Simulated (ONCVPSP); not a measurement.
# Transferability test, ONCV potential for Pa (Z = 91)

```
Element                 : Pa (Z = 91)
Generator               : ONCVPSP 4.0.1
Type                    : optimised norm-conserving Vanderbilt (ONCV)
Functional              : PBE
Relativity              : scalar-relativistic
Frozen core             : [Xe] 4f14 5d10
Valence charge          : 13
Reference configuration : 5f2 6s2 6p6 6d1 7s2
Partial waves           : 6s+7s: rc 2.20 bohr, ncon 4, nbas 7, qcut 4.5 1/bohr, 3 projectors, debl 3.1 Ha; 6p: rc 2.75 bohr, ncon 4, nbas 8, qcut 4.9 1/bohr, 1 projector; 6d: rc 4.00 bohr, ncon 4, nbas 8, qcut 3.6 1/bohr, 2 projectors, debl 3.5 Ha; 5f: rc 2.00 bohr, ncon 5, nbas 10, qcut 8.4 1/bohr, 2 projectors, debl 3.3 Ha
Local potential         : polynomial inside 1.50 bohr (lpopt 4, dvloc0 0 Ha)
Core correction         : polynomial model core, fcfact 0.3
```

Energies are relative to the spin-unpolarised reference configuration 5f2 6s2 6p6 6d1 7s2; without spin polarisation the order of configurations can differ from experiment. Not all tests gave a result: 1 of 4 tests not solved or not reliable.

```tsv
valence configuration	charge	ΔE all-electron (eV)	error AE − PS (meV)
5f2 6s2 6p6 6d1 7s1	+1	6.589	-4.4
5f2 6s2 6p6 6d1 7s0	+2	18.414	-14
5f2 6s2 6p6 6d1 7s1 7p1	0	3.091	+137
```

Cost: the ONCVPSP run behind this took 8.1 s of wall time on one thread (processor not recorded).
